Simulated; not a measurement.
The gradient vanishes at this geometry of ZrCl2(OH) (point group C2v).

```xyz
5

Zr    -0.0573     0.0233    -0.0401
Cl    -2.4491    -0.3850    -0.9138
Cl    -1.1070     1.8056    -1.5804
O      1.4347    -0.5733     1.0060
H      2.1786    -0.8705     1.5284
```
Charge 0, spin multiplicity 4.

### Question
Minimum or saddle, according to r2SCAN/def2-TZVP with def2 ECPs, unrestricted?

### Answer
Minimum. Harmonic wavenumbers (cm⁻¹): 44, 76, 190, 220, 294, 385, 396, 693, 3921. At this level the state lies 413.1 kJ/mol above the end found at multiplicity 2. At this point <S²> = 3.76. Spin–orbit coupling is left out, which matters for heavy atoms.
